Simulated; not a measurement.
An input meant for [Ga(NMe2)H3]- (C2H9GaN⁻) (charge -1, singlet; atoms displaced at random, 0.08 Å in each coordinate).

```yaml
crystal:
  periodic: [false, false, false]
  atoms:
    - {symbol: Ga, position_ang: [-0.116733, -0.066628, -1.683871]}
    - {symbol: N, position_ang: [0.219817, 0.510883, 0.147219]}
    - {symbol: C, position_ang: [1.038476, -0.448153, 0.829205]}
    - {symbol: C, position_ang: [-1.013365, 0.647439, 0.933816]}
    - {symbol: H, position_ang: [1.291628, -0.067934, 1.951360]}
    - {symbol: H, position_ang: [1.988594, -0.610758, 0.428987]}
    - {symbol: H, position_ang: [0.643943, -1.481253, 1.252266]}
    - {symbol: H, position_ang: [-1.772338, 1.213225, 0.335324]}
    - {symbol: H, position_ang: [-1.457087, -0.215496, 0.974092]}
    - {symbol: H, position_ang: [-0.707634, 1.117085, 2.024186]}
    - {symbol: H, position_ang: [1.512117, -0.195121, -2.359863]}
    - {symbol: H, position_ang: [-0.923934, 1.238990, -2.377730]}
    - {symbol: H, position_ang: [-0.777370, -1.370343, -1.975252]}
basis:
  gaussian: {orbitals: cc-pVTZ-DK}
total_charge: -2
magnetization: {spin_polarized: true, initial_magnetization: 7}
hamiltonian: {xc: {name: B3LYP}}
scf: {lower_state_search: off}
```

```sh
$ dft run in.yaml --threads 2 --pin off --events-out ev --progress --plain --max-ram 4352MiB
```

Shortened log:

```
Functional definition: B3LYP
1457 factors; their error is unknown
mean field evaluation 1: about -56552.2390 eV, gradient 6.5e1 eV
mean field evaluation 2: about -56352.9892 eV, gradient 2.0e2 eV
mean field evaluation 4: about -56580.9111 eV, gradient 3.1e1 eV
mean field evaluation 8: about -56587.2379 eV, gradient 1.1e0 eV
mean field evaluation 16: about -56587.4250 eV, gradient 7.0e-2 eV
mean field evaluation 32: about -56587.4263 eV, gradient 8.7e-3 eV
mean field -56587.42628837 eV, -2079.5495597625 hartree, gradient 7.0e-6 eV, S^2 15.761578; 0 other end points of the search recorded, 0 dependent functions left out
reference -56587.42657558 eV, -2079.5495703173 hartree; 34, 27 occupied and 225, 232 virtual orbitals, 1457 factors
Total energy: -56587.42657558 eV, -2079.5495703173 hartree
Relativity: scalar
Checks for a lower state left out: stability, starts, cluster_reference, orbital_swaps, neighbouring_geometries, increment
```

Question: What is wrong with this run?

Answer: The spin is set far too high (7 unpaired electrons typed, 0 in the singlet as meant). The calculation finished and met its thresholds. The result belongs to that input, not to the species as meant. The highest occupied level of an anion often lies above zero with these methods, and sets without diffuse functions describe the outer electron poorly.

Time and hardware: the run behind this (13 atoms in its input) needed 18 s of wall time on 2 threads of Arm Neoverse V2. The host was shared, and the program was a development build.
